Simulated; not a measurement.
Consider the formal exchange of groups at the Si–C bond: `N#C[SiH2]Cl` + `OC(F)F` → `OC(F)(F)[SiH2]Cl` + `C#N`.

Gas-phase electronic energies from the program, PBE0-D4/def2-TZVP geometries. CCSD(T)/CBS is the MP2 limit (def2-TZVPP, def2-QZVPP) plus CCSD(T) − MP2 in def2-TZVPP, frozen cores. This one scheme is used for every species. DFT in def2-TZVPP. Each species was taken in one conformer, which may not be the lowest.

```json
{"level": "PBE-D4", "ΔE (kJ/mol)": "60.8", "difference from CCSD(T)/CBS": "-5.9"}
{"level": "r2SCAN-D4", "ΔE (kJ/mol)": "65.0", "difference from CCSD(T)/CBS": "-1.7"}
{"level": "PBE0-D4", "ΔE (kJ/mol)": "66.6", "difference from CCSD(T)/CBS": "-0.1"}
{"level": "ωB97X-V", "ΔE (kJ/mol)": "63.9", "difference from CCSD(T)/CBS": "-2.8"}
{"level": "ωB97M-V", "ΔE (kJ/mol)": "63.2", "difference from CCSD(T)/CBS": "-3.5"}
{"level": "r2SCAN", "ΔE (kJ/mol)": "66.0", "difference from CCSD(T)/CBS": "-0.7"}
{"level": "SCS-MP2/def2-TZVPP", "ΔE (kJ/mol)": "75.8", "difference from CCSD(T)/CBS": "9.1"}
{"level": "CCSD(T)/def2-TZVPP", "ΔE (kJ/mol)": "70.5", "difference from CCSD(T)/CBS": "3.8"}
{"level": "MP2/def2-QZVPP", "ΔE (kJ/mol)": "72.9", "difference from CCSD(T)/CBS": "6.2"}
{"level": "CCSD/CBS(def2)", "ΔE (kJ/mol)": "68.2", "difference from CCSD(T)/CBS": "1.5"}
{"level": "CCSD(T)/CBS", "ΔE (kJ/mol)": "66.7", "difference from CCSD(T)/CBS": "0"}
```

Largest T1 diagnostic among the species: 0.014.

In def2-TZVPP, CCSD(T) changes the Hartree–Fock value by −12.6 kJ/mol (the triples alone add −1.5 kJ/mol) and MP2 changes it by −8.1 kJ/mol. The D4 term adds −5.5 kJ/mol with B3LYP and −3.1 kJ/mol with PBE0; it sums over pairs of atoms, weighted by their polarisabilities, and B3LYP, whose exchange is more repulsive, gets the larger term.

B3LYP here is the variant with VWN-RPA as its local correlation; programs differ in this.

CCSD(T)/CBS has its own doubt, a few kJ/mol and more with outer-core shells, so smaller differences from it don't rank the levels.

Wall times of runs on species here (3 to 9 atoms): PBE-D4/def2-TZVPP single point (4 runs), 0.35 to 2.7 s each on 2 to 4 threads; r2SCAN-D4/def2-TZVPP single point (4 runs), 0.6 to 5.5 s each on 2 to 4 threads; B97M-V/def2-TZVPP single point (3 runs), 0.85 to 4.6 s each on 2 threads; wB97M-V/def2-TZVPP single point (4 runs), 0.95 to 13 s each on 2 to 4 threads; PBE0-D4/def2-TZVP relaxation (4 runs), 1.3 to 36 s each on 2 to 4 threads; PBE0-D4/def2-TZVP vibrational analysis (3 runs), 3.6 to 52 s each on 2 threads. The processor was Arm Neoverse V1 (where recorded). Some hosts were shared, so the times are rough. The program was a development build.
